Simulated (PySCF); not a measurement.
Mean polarisability (bohr³) of eight silicon and germanium compounds: PBE beside B3LYP, computed with PySCF for isolated molecules in the bases named; differences from unrounded values. The eight are the first of their class met in an unordered collection, after screening for sound electronic states; none was chosen by its value. Each molecule has one DFT geometry for both levels.

| molecule | basis | B3LYP | PBE | difference |
|---|---|---|---|---|
| F3GeHS, SMILES [F][Ge]([F])([F])[SH] | def2-TZVP | 43.6 | 45.3 | 1.7 |
| CH5FO2Si2, SMILES [SiH2](OC=O)[SiH2]F | def2-TZVP | 69.9 | 73.4 | 3.4 |
| ethenyl(ethynyl)silane (C₄H₆Si), SMILES C#C[SiH2]C=C | def2-TZVP | 71.7 | 73.5 | 1.8 |
| C₃H₅ClGe, SMILES ClC=C=[CH][GeH3] | def2-TZVP | 85.1 | 87.1 | 2.0 |
| C2H8GeO, SMILES [CH3][GeH2][O]C | def2-TZVP | 61.1 | 63.0 | 1.9 |
| C3H4ClNSi, SMILES [Si@@H]1(Cl)C=CN=C1 | def2-TZVP | 73.7 | 75.8 | 2.1 |
| C4H9NSi, SMILES C1(=NC)C[SiH2]C1 | def2-TZVP | 82.6 | 85.4 | 2.8 |
| C2H8GeO, SMILES [CH3][GeH]([CH3])[OH] | def2-TZVP | 58.6 | 60.3 | 1.7 |

PBE lies below B3LYP in 0 and above it in 8 of the eight; the mean signed difference is 2.2 and the largest 3.4 bohr³.
